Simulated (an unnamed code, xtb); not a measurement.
One start relaxed at several levels (xtb for GFN2-xTB, else the unnamed code in def2-TZVPD with def2 ECPs; no orbitals frozen; the unnamed code runs restricted): [HgH3]−, start shape: pyramidal, angles summing to 284°.

```xyz
4

Hg     0.1927     0.4084     0.4299
H     -0.1344     0.8426    -1.0417
H     -1.1231    -0.4270     0.6077
H      1.0649    -0.8240     0.0042
```
Charge -1, spin multiplicity 1.

Bonds are judged by distance (1.2 times the sum of covalent radii, 1.32 for bridging hydrogen, 1.5 where pieces are held stiffly; atoms across a flat four-ring of two O, N, S or halogen bridges, and doubly bridged s-block atoms, are not joined).

| level | first stationary point | lowering from it (kcal/mol) | final structure | point group | Hg–H bonds (Å) | lowest mode (cm⁻¹) | rough cost (core-s, shared machine) |
|---|---|---|---|---|---|---|---|
| GFN2-xTB | minimum | 0.0 | same bonds, trigonal planar | D3h | 1.750 | 528 | - |
| HF | minimum | 0.0 | same bonds, trigonal planar | D3h | 1.797 | 436 | 20 |
| MP2 | minimum | 0.0 | same bonds, trigonal planar | D3h | 1.720 | 352 | 60 |
| CCSD(T) | minimum | 0.0 | same bonds, trigonal planar | D3h | ? | ? | 600 |

Problem. Estimate the withheld CCSD(T) entries.

Solution. 
- CCSD(T), Hg–H bonds (Å): 1.754
- CCSD(T), lowest mode (cm⁻¹): 366

Spin–orbit coupling is left out, which matters for heavy atoms.
CCSD(T): Frozen orbitals beyond the core potentials: 0.
